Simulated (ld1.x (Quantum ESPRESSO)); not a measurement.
**Scattering properties, TM potential for Eu (Z = 63)**

- Element: Eu (Z = 63)
- Generator: ld1.x (Quantum ESPRESSO) 7.5
- Type: norm-conserving Troullier–Martins (Kleinman–Bylander form)
- Functional: PBEsol
- Relativity: scalar-relativistic
- Frozen core: [Kr] 4d10 4f6
- Valence charge: 11
- Reference configuration: 5s2 5p6 5d1 6s1 6p0 (charge +1)
- Partial waves: 5s (bound): rc 1.50 bohr; 5d (bound): rc 3.45 bohr; 5p (bound): rc 1.80 bohr
- Local potential: the p channel
- Core correction: Bessel-smoothed model core, default radius (core density twice the valence density)

Occupied shells without a wave of their own: 6s. They enter only through the test configuration that unscreens the potential, and ld1.x also counts them in the model core charge.

The phase is arctan(r·u′/u) with u = r·R(r), unwrapped; energies in Ry, scanned from -6 to 5 Ry. A pole is an energy at which the radial function vanishes at the test radius. The pseudo phase is shifted by a multiple of π to meet the all-electron one at the reference energy, and phase errors are pseudo minus all-electron; the curves can meet again beyond the range given. Levels narrower than the energy grid can be missing from the lists of poles. n/a: not evaluated, since a narrow level or a reset projector energy made the automatic matching unsafe.

```csv
channel,radius (bohr),reference energy (Ry),"poles, all-electron","poles, pseudo",unbroken range about the reference energy with phases within 0.05 rad,phase error 1 Ry above the reference energy (rad)
s,3.77,-4.01,"0.26, 4.71","-0.28, 1.39",n/a,n/a
p,3.77,-2.42,"-2.40, 1.08","-2.40, 1.03",below 2.4,-0.000
d,3.77,-0.62,"-0.39, 2.64","-0.39, 2.71",below 0.8,+0.007
```

A Bessel basis up to 400 Ry misses an occupied level by 0.11 Ry, so cutoffs and ghosts were not judged. The potential misses its own reference levels by up to 1.2 eV, so it is not fit for use. ld1.x takes every shell without a wave as core, so the model core holds the 6s electrons as well and exchange and correlation see them twice. This cancels in the reference configuration, but the file is broken for other ones, and its errors say nothing about a proper core correction.

Phases in the p channel:

| E (Ry) | all-electron | pseudo |
| --- | --- | --- |
| -6.00 | 1.454 | 1.454 |
| -5.48 | 1.448 | 1.448 |
| -4.96 | 1.440 | 1.440 |
| -4.44 | 1.430 | 1.430 |
| -3.92 | 1.419 | 1.419 |
| -3.40 | 1.402 | 1.402 |
| -2.88 | 1.375 | 1.375 |
| -2.36 | -1.678 | -1.678 |
| -1.84 | -1.803 | -1.803 |
| -1.32 | -1.884 | -1.885 |
| -0.80 | -2.087 | -2.091 |
| -0.28 | -3.242 | -3.284 |
| 0.24 | -4.433 | -4.447 |
| 0.76 | -4.648 | -4.657 |
| 1.28 | -4.744 | -4.753 |
| 1.80 | -4.821 | -4.836 |
| 2.32 | -4.929 | -4.970 |
| 2.84 | -5.247 | -5.519 |
| 3.36 | -7.029 | -7.364 |
| 3.88 | -7.609 | -7.676 |
| 4.40 | -7.736 | -7.770 |
| 4.92 | -7.796 | -7.821 |

Cost: the run behind this needed 2.8 s of wall time on one thread (processor not recorded).
